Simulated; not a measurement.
Results of a calculation; reference values are marked as such.
Fm94+, configuration [He] 2s2 2p2 (the NIST ground configuration).

Level of theory: scalar-relativistic Kohn-Sham, OLYP, spin-polarised, spherical densities, finite nucleus; open shells are filled with parallel spins first (spin-orbit coupling, left out, can overturn this in heavy ions); Fermi nuclear charge, rms radius 5.89 fm (estimated from 0.836 A^(1/3) + 0.57 fm) (a radial shooting solver on a logarithmic mesh with Libxc functionals).

Energy parts (hartree):
| part | energy |
|---|---|
| total | -17239.7732 |
| kinetic | 23685.0125 |
| electron-nucleus | -41312.4829 |
| Hartree | 528.0732 |
| exchange-correlation | -140.3759 |

Orbitals (lengths in bohr, moments of r in powers of bohr):
orbital	occ.	eigenvalue (hartree)	<1/r>
1s up	1	-5708.519	144.0
1s down	1	-5706.555	144.0
2s up	1	-1432.730	34.98
2s down	1	-1428.451	34.92
2p up	2	-1237.190	27.77
2p down	0	-1232.285	27.72

The highest occupied level is 2p up at -33666 eV. For comparison, the ionisation energy in NIST's Atomic Spectra Database is 38400 eV (theoretical). In exact Kohn-Sham theory the highest level is minus the ionisation energy, but local and semilocal functionals leave it too shallow, through self-interaction and a potential that decays too fast; potentials with the right tail come closer. The density falls to 0.001 e/bohr^3 at r = 0.22 bohr.

Cost: the calculation behind this took 0.08 s of wall time on one thread (processor not recorded).
